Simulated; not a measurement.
All-electron atom: Am XX in [Xe] 4f14 5d8. All-electron calculation, Dirac Kohn-Sham, PBE, spin-unpolarised, spherical densities, point nucleus; open shells are shared between the two j in proportion to 2j + 1. Program: a radial shooting solver on a logarithmic mesh with Libxc functionals.

Unscreened Slater integrals over Kohn-Sham orbitals (cm^-1). Large and small components are both included. Empty in this configuration: 6s1/2.

F0(5d5/2,5d5/2): 256790
F2(5d5/2,5d5/2): 136990
F4(5d5/2,5d5/2): 94460
F0(5d5/2,5d3/2): 260010
F2(5d5/2,5d3/2): 138490
G2(5d5/2,5d3/2): 137990
G4(5d5/2,5d3/2): 95163
F0(5d5/2,5p3/2): 268090
F2(5d5/2,5p3/2): 142460
G1(5d5/2,5p3/2): 179810
G3(5d5/2,5p3/2): 114520
F0(5d5/2,5p1/2): 278920
G3(5d5/2,5p1/2): 105970
F0(5d5/2,6s1/2): 200470
G2(5d5/2,6s1/2): 35976
F0(5d3/2,5d3/2): 263410
F2(5d3/2,5d3/2): 140340
F0(5d3/2,5p3/2): 271920
F2(5d3/2,5p3/2): 145100
G1(5d3/2,5p3/2): 184140
G3(5d3/2,5p3/2): 117430
F0(5d3/2,5p1/2): 283500
G1(5d3/2,5p1/2): 176190
F0(5d3/2,6s1/2): 201730
G2(5d3/2,6s1/2): 33018
F0(5p3/2,5p3/2): 281610
F2(5p3/2,5p3/2): 152150
F0(5p3/2,5p1/2): 294910
G2(5p3/2,5p1/2): 149320
F0(5p3/2,6s1/2): 204880
G1(5p3/2,6s1/2): 23646
F0(5p1/2,5p1/2): 311570
F0(5p1/2,6s1/2): 209280
G1(5p1/2,6s1/2): 19477
F0(6s1/2,6s1/2): 175560

The calculation behind this took 0.17 s (wall time) on one thread of Arm Neoverse V2. The host was shared with other jobs.
